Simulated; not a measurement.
Cn, configuration [Rn] 5f14 6d10 7s2 (a chosen configuration; the ground configuration is not known). Method: scalar-relativistic Kohn-Sham, PBEsol, spin-unpolarised, spherical densities, finite nucleus; Fermi nuclear charge, rms radius 6.07 fm (estimated from 0.836 A^(1/3) + 0.57 fm); computed with a radial shooting solver on a logarithmic mesh with Libxc functionals.

Unscreened Slater integrals over Kohn-Sham orbitals (eV).

| integral | value |
|---|---|
| F0(6d,6d) | 14.111 |
| F2(6d,6d) | 7.3658 |
| F4(6d,6d) | 4.8897 |
| F0(6d,7s) | 11.370 |
| G2(6d,7s) | 4.0081 |
| F0(6d,6p) | 16.496 |
| F2(6d,6p) | 7.9123 |
| G1(6d,6p) | 8.7724 |
| G3(6d,6p) | 5.5132 |
| F0(6d,5f) | 17.931 |
| F2(6d,5f) | 5.1556 |
| F4(6d,5f) | 2.5303 |
| G1(6d,5f) | 1.6689 |
| G3(6d,5f) | 1.5191 |
| G5(6d,5f) | 1.2323 |
| F0(7s,7s) | 10.023 |
| F0(7s,6p) | 12.321 |
| G1(7s,6p) | 1.3379 |
| F0(7s,5f) | 12.897 |
| G3(7s,5f) | 0.49760 |
| F0(6p,6p) | 20.985 |
| F2(6p,6p) | 11.491 |
| F0(6p,5f) | 24.645 |
| F2(6p,5f) | 9.9409 |
| G2(6p,5f) | 4.6914 |
| G4(6p,5f) | 3.7659 |
| F0(5f,5f) | 34.585 |
| F2(5f,5f) | 17.659 |
| F4(5f,5f) | 11.796 |
| F6(5f,5f) | 8.7777 |

Time and hardware: the calculation behind this took 0.25 s (wall time) on one thread (processor not recorded).
